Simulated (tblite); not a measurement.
C4H14OSSi2.
Geometry (GFN2-xTB, Å), atoms numbered from 1 in this order:
```xyz
22
C4H14OSSi2 angstrom
C     -1.913   -1.083   -1.045
C     -0.548   -0.887   -0.394
C     -0.522   -1.493    1.005
C     -0.165    0.591   -0.377
Si    -1.099    1.769    0.808
O      1.180    0.775    0.047
Si     2.547    0.197   -0.577
S      4.033    1.179    0.606
H     -1.930   -0.654   -2.045
H     -2.141   -2.144   -1.122
H     -2.692   -0.608   -0.454
H      0.206   -1.401   -1.007
H      0.419   -1.265    1.500
H     -0.629   -2.574    0.951
H     -1.338   -1.095    1.604
H     -0.235    0.957   -1.411
H     -0.730    1.442    2.183
H     -0.640    3.119    0.481
H     -2.546    1.668    0.607
H      2.756   -1.231   -0.382
H      2.702    0.569   -1.981
H      3.275    2.188    1.003
```

Method: GFN2-xTB as coded in tblite; computed harmonic values from a numerical Hessian at the method's own geometry, unscaled. Against measured fundamentals such values can be off by several per cent, at times by over 20. Modes of hydrogen on silicon and sulfur can be 10 to 20 % off. One conformer, not necessarily the lowest.

Harmonic wavenumbers (cm⁻¹): 28.6, 55.3, 69.4, 81.5, 92.9, 132.4, 168.5, 182.0, 208.1, 228.9, 249.6, 263.6, 357.9, 470.9, 478.9, 523.4, 534.5, 554.5, 574.4, 601.1, 679.2, 709.0, 757.3, 767.5, 790.8, 797.0, 809.3, 833.1, 899.2, 947.7, 987.0, 999.3, 1088.6, 1107.3, 1162.3, 1203.3, 1240.4, 1295.9, 1324.5, 1352.6, 1405.9, 1419.6, 1491.7, 1494.5, 1502.6, 1503.8, 2259.3, 2267.0, 2273.4, 2295.8, 2318.4, 2480.6, 2859.9, 2889.8, 3027.1, 3029.7, 3033.7, 3037.4, 3042.3, 3044.8.

A = 1840, B = 614.8, C = 526.2 MHz; mass 166.030 u (most abundant isotopes); point group C1, symmetry number 1.

Q: What is the zero-point energy?

A: Half the sum of the wavenumbers: 36142 cm⁻¹ = 103.34 kcal/mol.

Q: Give the ideal-gas entropy at 298.15 K and 1 bar in the rigid-rotor, harmonic-oscillator model (classical rotation).

A: Translation 41.26, rotation 30.67, vibration 45.16: S = 117.1 cal/(mol K).

Q: And Cp and H(298.15 K) − H(0)?

A: Cp = 49.87 cal/(mol K), of which vibrations give 41.92 (their classical limit is 60 R = 119.2); H(298.15 K) − H(0) = 9.11 kcal/mol without the zero-point energy, 6.74 from vibrations.

Q: How do the functions run with temperature in this model?

A: 
| T (K) | S (cal/(mol K)) | Cp (cal/(mol K)) | H − H(0) (kcal/mol) | G − H(0) (kcal/mol) | ln q(vib) |
| --- | --- | --- | --- | --- | --- |
| 50 | 64.0 | 17.1 | 0.60 | -2.60 | 1.16 |
| 100 | 78.5 | 25.0 | 1.66 | -6.19 | 3.30 |
| 373.15 | 129.2 | 58.2 | 13.17 | -35.04 | 14.17 |
| 500 | 148.0 | 70.1 | 21.34 | -52.64 | 18.72 |
| 750 | 179.8 | 86.8 | 41.10 | -93.74 | 27.01 |
| 1000 | 206.4 | 97.9 | 64.27 | -142.10 | 34.47 |

q(vib) and H(0) count from the zero-point level.

Q: Blend soft modes into free rotors: weight 1/[1 + (100 cm⁻¹/ν̃)⁴] for the oscillator and the rest for a rotor with moment μB/(μ + B), μ = h/(8π²ν), B = 10⁻⁴⁴ kg m². What vibrational entropy results?

A: 40.49 cal/(mol K) in place of 45.16, which changes −T·S at 298.15 K by +1.39 kcal/mol.

Hindered rotation and anharmonicity are outside this model. Other conformers, if any are populated, would add a mixing term that is left out. The structure is chiral; the term R ln 2 for an equal mix with its mirror image is left out.

Hardware: one thread of an Arm Neoverse N1, no GPU, on a shared host. Cost: 2.0 s. The figure is for the frequency step alone.
